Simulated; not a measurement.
The numbers below are computed, except where a source is named.
All-electron atom: the uranium ion U4+ in [Rn] 5f2. Level of theory: scalar-relativistic Kohn-Sham, r2SCAN, spin-polarised, spherical densities, finite nucleus; open shells are filled with parallel spins first (spin-orbit coupling, left out, can overturn this in heavy ions); meta-GGA in the generalised Kohn-Sham scheme; Fermi nuclear charge, rms radius 5.8571 fm (a radial shooting solver on a logarithmic mesh with Libxc functionals).

Normalised radial functions P(r) = r R(r), r in bohr:

r,6p down,5f up,5f down
0.000544,0.0008,0.0000,0.0000
0.0006282,0.0011,0.0000,0.0000
0.0007313,0.0014,0.0000,0.0000
0.0008446,0.0017,0.0000,0.0000
0.0009754,0.0022,0.0000,0.0000
0.001127,0.0027,0.0000,0.0000
0.001311,0.0035,0.0000,0.0000
0.001515,0.0043,0.0000,0.0000
0.001749,0.0055,0.0000,0.0000
0.00202,0.0069,0.0000,0.0000
0.002352,0.0087,0.0000,0.0000
0.002716,0.0109,0.0000,0.0000
0.003137,0.0137,0.0000,0.0000
0.003651,0.0173,0.0000,0.0000
0.004217,0.0216,0.0000,0.0000
0.00487,0.0268,0.0000,0.0000
0.005624,0.0331,0.0000,0.0000
0.006548,0.0412,0.0000,0.0000
0.007562,0.0504,0.0000,0.0000
0.008733,0.0613,0.0001,0.0001
0.01009,0.0738,0.0001,0.0001
0.01174,0.0888,0.0002,0.0002
0.01356,0.1045,0.0004,0.0004
0.01566,0.1210,0.0006,0.0006
0.01809,0.1374,0.0010,0.0010
0.02105,0.1533,0.0017,0.0017
0.02432,0.1648,0.0028,0.0028
0.02808,0.1703,0.0046,0.0046
0.03269,0.1665,0.0075,0.0075
0.03776,0.1504,0.0119,0.0119
0.0436,0.1196,0.0186,0.0186
0.05036,0.0727,0.0286,0.0285
0.05862,0.0070,0.0440,0.0440
0.0677,-0.0657,0.0650,0.0649
0.07819,-0.1393,0.0937,0.0936
0.0903,-0.2004,0.1316,0.1314
0.1051,-0.2337,0.1822,0.1819
0.1214,-0.2202,0.2395,0.2391
0.1402,-0.1545,0.3029,0.3023
0.1632,-0.0334,0.3697,0.3690
0.1885,0.1089,0.4237,0.4229
0.2177,0.2418,0.4568,0.4558
0.2514,0.3223,0.4563,0.4552
0.2927,0.3105,0.4065,0.4053
0.338,0.1939,0.3054,0.3041
0.3904,-0.0044,0.1527,0.1515
0.4508,-0.2319,-0.0423,-0.0434
0.5249,-0.4252,-0.2750,-0.2758
0.6061,-0.4934,-0.4955,-0.4955
0.7,-0.4118,-0.6891,-0.6877
0.8085,-0.1879,-0.8331,-0.8303
0.9412,0.1458,-0.9167,-0.9122
1.087,0.4750,-0.9284,-0.9229
1.255,0.7408,-0.8814,-0.8766
1.461,0.8939,-0.7825,-0.7801
1.688,0.9021,-0.6584,-0.6596
1.949,0.7975,-0.5208,-0.5254
2.251,0.6229,-0.3850,-0.3914
2.621,0.4183,-0.2576,-0.2637
3.026,0.2496,-0.1610,-0.1661
3.495,0.1286,-0.0911,-0.0953
4.036,0.0563,-0.0458,-0.0490
4.699,0.0193,-0.0191,-0.0211
5.427,0.0057,-0.0071,-0.0081

6p down: eigenvalue -58.170 eV, 4 radial nodes at r = 0.0595, 0.169, 0.389, 0.883 bohr, <r> = 1.73 bohr, 90 % of the charge inside 2.46 bohr. 5f up: eigenvalue -40.022 eV, 1 radial node at r = 0.438 bohr, <r> = 1.32 bohr, 90 % of the charge inside 2.06 bohr. 5f down (empty): eigenvalue -38.289 eV, 1 radial node at r = 0.438 bohr, <r> = 1.33 bohr, 90 % of the charge inside 2.08 bohr.

The calculation behind this needed 0.39 s of wall time on one thread of Arm Neoverse N1. The host was shared with other jobs, which can slow a run.
